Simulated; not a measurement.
Reactions of C₂H₂N₂Si, SMILES `N#C[SiH2]C#N`.

Program: an electronic-structure code. Geometries: PBE0-D4/def2-TZVP. ΔE: electronic, gas phase. CBS: MP2 limit from def2 TZ/QZ plus the TZ coupled-cluster correction, frozen cores. This one scheme is used for every species. DFT in def2-TZVPP. def2 core potentials past Kr. For In, Se outer-core shells are correlated without core-valence functions, which leaves a few kJ/mol of doubt a bond. Scalar relativity is left out up to krypton. One conformer a species, not always the lowest.

| reaction | r2SCAN-D4 (eV) | ωB97X-V (eV) | HF/CBS(def2) (eV) | PBE-D4 (eV) | CCSD(T)/CBS(def2) (eV) |
| --- | --- | --- | --- | --- | --- |
| `N#C[SiH2]C#N` + `CC[SiH2]P` → `N#C[SiH2]P` + `CC[SiH2]C#N` | -0.25 | -0.25 | -0.27 | -0.24 | -0.23 |
| `N#C[SiH2]C#N` + `CCS[SiH2]C` → `CC[SiH2]C#N` + `C[SiH2]SC#N` | -0.09 | -0.01 | 0.12 | -0.12 | 0.06 |
| `N#C[SiH2]C#N` + `COCCCF` → `N#C[SiH2]CF` + `COCCC#N` | 0.30 | 0.32 | 0.39 | 0.24 | 0.39 |
| `N#C[SiH2]C#N` + `[SiH3]S` → `N#CS[SiH3]` + `N#C[SiH3]` | 0.52 | 0.58 | 0.70 | 0.45 | 0.63 |
| `N#C[SiH2]C#N` + `CCCC#N` → `CC[SiH2]C#N` + `N#CCC#N` | 0.30 | 0.31 | 0.41 | 0.24 | 0.36 |
| `N#C[SiH2]C#N` + `FC[SiH](F)Cl` → `N#C[SiH2]CF` + `N#C[SiH](F)Cl` | 0.00 | 0.00 | 0.00 | 0.00 | 0.00 |
| `N#C[SiH2]C#N` + `C[O][InH][O]C` → `CO[SiH2]C#N` + `C[O][InH][C]#N` | -0.90 | -0.98 | -1.18 | -0.81 | -0.93 |
| `N#C[SiH2]C#N` + `BOC` → `C[SiH2]C#N` + `BOC#N` | 0.21 | 0.28 | 0.31 | 0.20 | 0.36 |
| `N#C[SiH2]C#N` + `C=CCCl` → `N#C[SiH2]Cl` + `C=CCC#N` | -1.25 | -1.23 | -1.26 | -1.19 | -1.19 |
| `N#C[SiH2]C#N` + `C[SeH]` → `C[Se]C#N` + `N#C[SiH3]` | 0.41 | 0.45 | 0.54 | 0.36 | 0.49 |

Largest T1 diagnostic: 0.017, for `C[O][InH][C]#N`.

Wall times of runs on species here (6 to 15 atoms): PBE-D4/def2-TZVPP single point (27 runs), 0.7 to 3.5 s each on 2 to 8 threads, plus one NVIDIA H100 GPU for one of the runs; PBE0-D4/def2-TZVP vibrational analysis (22 runs), 17 s to 3.9 min each on 2 to 8 threads. They ran on various AMD EPYC, Arm Neoverse and Intel Xeon processors (where recorded). Some hosts and some GPUs were shared, and the program was a development build.
